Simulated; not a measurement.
Ag (SMILES [Ag-]), charge -1, singlet (core potentials on Ag) (a gas-phase anion, which may not be bound at this level).

Here is a job for the program.
Input:
```yaml
crystal:
  periodic: [false, false, false]
  atoms:
    - {symbol: Ag, position_ang: [0.00000000, 0.00000000, 0.00000000]}
basis:
  gaussian:
    orbitals: def2-SVP
hamiltonian:
  xc: {name: B97M-V}
total_charge: -1
```

### Question
What does this run give for the number of basis functions, total energy?

### Answer

```json
{
 "number_of_basis_functions": "31",
 "total_energy": "-146.9695 Eh"
}
```

A gas-phase anion may not be bound at this level; its values then depend on the basis.
